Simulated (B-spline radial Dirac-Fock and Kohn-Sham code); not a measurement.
**Electron momentum distribution of Pu⁶⁷⁺: Compton profiles**

System: Pu⁶⁷⁺, configuration [Ar] 3d9.

Input file task.json (cfg lists n, l and occupation; rrms is the nuclear radius in fm):

```json
{"items": [{
  "Z": 94,
  "q": 67,
  "cfg": [[1, 0, 2], [2, 0, 2], [2, 1, 6], [3, 0, 2], [3, 1, 6], [3, 2, 9]],
  "A": 244,
  "rrms": 5.8948,
  "do": ["scatter"],
  "s": [0.0, 0.05, 0.1, 0.15, 0.2, 0.25, 0.3, 0.35, 0.4, 0.45, 0.5, 0.6, 0.7, 0.8, 0.9, 1.0, 1.1, 1.2, 1.4, 1.6, 1.8, 2.0, 2.5, 3.0, 3.5, 4.0, 5.0, 6.0],
  "pz": [0, 0.1, 0.2, 0.3, 0.4, 0.5, 0.6, 0.8, 1.0, 1.2, 1.4, 1.6, 1.8, 2.0, 2.5, 3.0, 4.0, 5.0, 7.0, 10.0, 15.0, 20.0, 30.0, 40.0, 60.0, 100.0],
  "hv_scatter": [1000, 5000, 8047.8, 10000, 17479.3, 30000, 200000, 500000]
}]}
```

Run with: `python xray_run.py task.json out`

The computed values come from a radial finite-basis atomic code: the impulse approximation on configuration-average Dirac-Fock orbitals. pz is in atomic units of momentum; subshell profiles are per electron, for a selection of subshells; open shells are spread over both j values by their weights.

| pz | J total | J 1s1/2 | J 2p3/2 | J 3p1/2 | J 3d5/2 |
| --- | --- | --- | --- | --- | --- |
| 0 | 0.6698 | 0.00718 | 0.0148 | 0.0317 | 0.0234 |
| 1 | 0.6681 | 0.00718 | 0.0148 | 0.0317 | 0.0234 |
| 1.2 | 0.6673 | 0.00717 | 0.0148 | 0.0317 | 0.0234 |
| 1.4 | 0.6664 | 0.00717 | 0.0148 | 0.0317 | 0.0234 |
| 1.6 | 0.6654 | 0.00717 | 0.0148 | 0.0317 | 0.0234 |
| 1.8 | 0.6642 | 0.00717 | 0.0148 | 0.0317 | 0.0234 |
| 2 | 0.6629 | 0.00717 | 0.0148 | 0.0317 | 0.0234 |
| 2.5 | 0.6590 | 0.00717 | 0.0148 | 0.0317 | 0.0234 |
| 3 | 0.6542 | 0.00716 | 0.0148 | 0.0316 | 0.0234 |
| 4 | 0.6420 | 0.00715 | 0.0148 | 0.0314 | 0.0234 |
| 5 | 0.6264 | 0.00713 | 0.0148 | 0.0310 | 0.0233 |
| 7 | 0.5853 | 0.00709 | 0.0147 | 0.0292 | 0.0232 |
| 10 | 0.5047 | 0.00700 | 0.0145 | 0.0241 | 0.0222 |
| 15 | 0.3568 | 0.00678 | 0.0135 | 0.0129 | 0.0177 |
| 20 | 0.2384 | 0.00649 | 0.0119 | 0.00503 | 0.0116 |
| 30 | 0.1103 | 0.00577 | 0.00766 | 0.00128 | 0.00340 |
| 40 | 0.05657 | 0.00494 | 0.00419 | 0.00120 | 0.000868 |
| 60 | 0.01961 | 0.00335 | 0.00106 | 0.000579 | 6.85e-05 |
| 100 | 0.004827 | 0.00138 | 8.68e-05 | 8.43e-05 | 1.38e-06 |

J(0) = 0.6698. The 3p3/2 subshell gives the largest part, 21 %.

Mean momentum ⟨p⟩ by subshell (a.u.): 1s1/2 116, 2s1/2 41.4, 2p1/2 53.5, 2p3/2 42.6, 3s1/2 21.1, 3p1/2 25.0, 3p3/2 21.9, 3d3/2 26.1, 3d5/2 25.1.
